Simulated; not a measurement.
Reactions of C2H9BSi, SMILES `CB[SiH2]C`.

Gas-phase electronic energies from the program, PBE0-D4/def2-TZVP geometries. CCSD(T)/CBS is the MP2 limit (def2-TZVPP, def2-QZVPP) plus CCSD(T) − MP2 in def2-TZVPP, frozen cores. This one scheme is used for every species. For Ge outer-core shells are correlated without core-valence functions, which leaves a few kJ/mol of doubt a bond. Scalar relativity is left out up to krypton. Each species was taken in one conformer, which may not be the lowest.

Task: Order these by ΔE at CCSD(T)/CBS, lowest first. (Estimate.)
A. `CB[SiH2]C` + `C[CH2][GeH2][CH3]` → `C[SiH2][GeH2][CH3]` + `CBCC`
B. `CB[SiH2]C` + `CO[SiH](F)SC` → `CB[SiH2]SC` + `CO[SiH](C)F`
C. `CB[SiH2]C` + `F[C]1(S)[NH][AlH]1` → `CS[C]1(F)[NH][AlH]1` + `CB[SiH3]`
D. `CB[SiH2]C` + `B[N](C)[ZnH]` → `BB[SiH2]C` + `C[N](C)[ZnH]`
E. `CB[SiH2]C` + `OCNBCl` → `CBNCO` + `C[SiH2]BCl`
F. `CB[SiH2]C` + `CO[Si]O` → `CO[Si]OC` + `B[SiH2]C`
G. `CB[SiH2]C` + `C=CS` → `C=CS[SiH2]C` + `BC`
H. `CB[SiH2]C` + `C[SiH](S)Cl` → `C[SiH2]S[SiH](C)Cl` + `BC`

Result: H (-94.0 kJ/mol), G (-81.9 kJ/mol), A (-55.6 kJ/mol), E (-19.4 kJ/mol), B (-10.5 kJ/mol), C (+39.1 kJ/mol), F (+120.2 kJ/mol), D (+230.4 kJ/mol).

Largest T1 diagnostic: 0.016, for `B[N](C)[ZnH]`.

Wall times of runs on species here: CCSD(T)/def2-QZVPP single point (2 runs), 6.5 s to 5.6 min each. They ran on 2 to 4 threads of Intel Xeon Platinum 8488C (where recorded), plus one NVIDIA H100 GPU for one of the runs. Some shared hosts and GPUs; development build.
